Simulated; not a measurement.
# Nudged elastic band run: W$_{4}$S$_{9}$

The input (input.yaml):

```yaml
crystal:
  lattice:
    - [6.36, 0.0, 0.0]
    - [-3.18, 5.507922, 0.0]
    - [0.0, 0.0, 16.15]
  atoms:
    - { symbol: W, position: [-0.00074307, -0.00076806, 0.16132247] }
    - { symbol: S, position: [0.33331028, 0.16624784, 0.25779758] }
    - { symbol: S, position: [0.33068889, 0.16495966, 0.06400603] }
    - { symbol: W, position: [-0.00584227, 0.4966839, 0.16057227] }
    - { symbol: S, position: [0.33261684, 0.66592928, 0.25439974] }
    - { symbol: S, position: [0.33257967, 0.66588592, 0.06640755] }
    - { symbol: W, position: [0.50181555, 0.0043448, 0.16055693] }
    - { symbol: S, position: [0.83222284, 0.16623374, 0.25780196] }
    - { symbol: S, position: [0.83356152, 0.16496678, 0.06400691] }
    - { symbol: W, position: [0.50181324, 0.49668314, 0.16056673] }
    - { symbol: S, position: [0.83224491, 0.66521862, 0.2578076] }
    - { symbol: S, position: [0.83354971, 0.66780154, 0.06400888] }
    - { symbol: S, position: [0.33263107, 0.66593303, 0.37415066] }
magnetization:
  spin_polarized: true
basis:
  ecutwfc: 420.0
kpoints:
  mp_grid: { grid: [3, 3, 1] }
hamiltonian:
  xc: pbesol
scf:
  occupations: { method: gaussian, width: 0.02 }
  lower_state_search: "off"
neb:
  images: 5
  f_tol: 0.05
  initial_path: idpp
  max_iterations: 48
  spring: 10.0
  final_atoms:
    - { symbol: W, position: [-0.00584229, -0.00331614, 0.16057227] }
    - { symbol: S, position: [0.33261682, 0.16592924, 0.25439974] }
    - { symbol: S, position: [0.33257965, 0.16588588, 0.06640755] }
    - { symbol: W, position: [-0.00074309, 0.4992319, 0.16132247] }
    - { symbol: S, position: [0.33331026, 0.6662478, 0.25779758] }
    - { symbol: S, position: [0.33068887, 0.66495962, 0.06400603] }
    - { symbol: W, position: [0.50181322, -0.0033169, 0.16056673] }
    - { symbol: S, position: [0.83224489, 0.16521858, 0.2578076] }
    - { symbol: S, position: [0.83354969, 0.1678015, 0.06400888] }
    - { symbol: W, position: [0.50181553, 0.50434476, 0.16055693] }
    - { symbol: S, position: [0.83222282, 0.6662337, 0.25780196] }
    - { symbol: S, position: [0.8335615, 0.66496674, 0.06400691] }
    - { symbol: S, position: [0.33263105, 1.16593299, 0.37415066] }
  order_check: true
```

Run as:

```bash
$ dft run input.yaml --threads 4 --pin off --max-ram 10240MiB --backend cpu --events-out ev --progress --plain --runs-dir out
```

Output, in part (warnings, iteration lines):

```
NEB end point (image 0): max|allowed force component| = 6.506e-3 eV/Å (the criterion of neb.relax_end_points is 1.000e-2)
NEB end point (image 6): max|allowed force component| = 6.509e-3 eV/Å (the criterion of neb.relax_end_points is 1.000e-2)
NEB iter   1: max|band force component| = 3.063e0 eV/Å  barrier→ = 2.1618 eV  barrier← = 2.1618 eV  Δτ_max = 0.2000 Å  (94 SCF iters)
NEB iter   2: max|band force component| = 1.928e0 eV/Å  barrier→ = 1.8941 eV  barrier← = 1.8941 eV  Δτ_max = 0.2000 Å  (59 SCF iters)
NEB iter   3: max|band force component| = 3.463e0 eV/Å  barrier→ = 1.6944 eV  barrier← = 1.6944 eV  Δτ_max = 0.1008 Å  (55 SCF iters)
NEB iter   4: max|band force component| = 6.876e-1 eV/Å  barrier→ = 1.6404 eV  barrier← = 1.6404 eV  Δτ_max = 0.0974 Å  (50 SCF iters)
NEB iter   5: max|band force component| = 1.284e-1 eV/Å  barrier→ = 1.6266 eV  barrier← = 1.6266 eV  CI = image 3  Δτ_max = 0.0101 Å  (45 SCF iters)
NEB iter   6: max|band force component| = 2.729e-2 eV/Å  barrier→ = 1.6252 eV  barrier← = 1.6252 eV  CI = image 3  Δτ_max = 0.0000 Å  (376 SCF iters)
```

It converged. By the program's own check the climbing image is a first-order saddle point (lowest curvatures found: -16.31 and 2.39 eV/Å²). Limits of this set-up: slab without dipole correction, a typed lattice constant that wasn't relaxed here.

Final band (atoms are numbered from 1 in the order of the input):

```csv
image,path coordinate (Å),energy (eV),S5–S13 (Å),S2–S13 (Å)
0,0.00,0.00,1.93,3.69
1,0.53,0.14,1.94,3.23
2,1.05,0.65,2.01,2.79
3,1.58,1.63,2.34,2.34
4,2.11,0.65,2.79,2.01
5,2.64,0.14,3.23,1.94
6,3.16,0.00,3.69,1.93
```

Run time: 6.5 min on 4 threads of AMD EPYC 7R43 64-Core Processor (Zen 3), with other jobs on the host, peak memory 3.5 GiB.
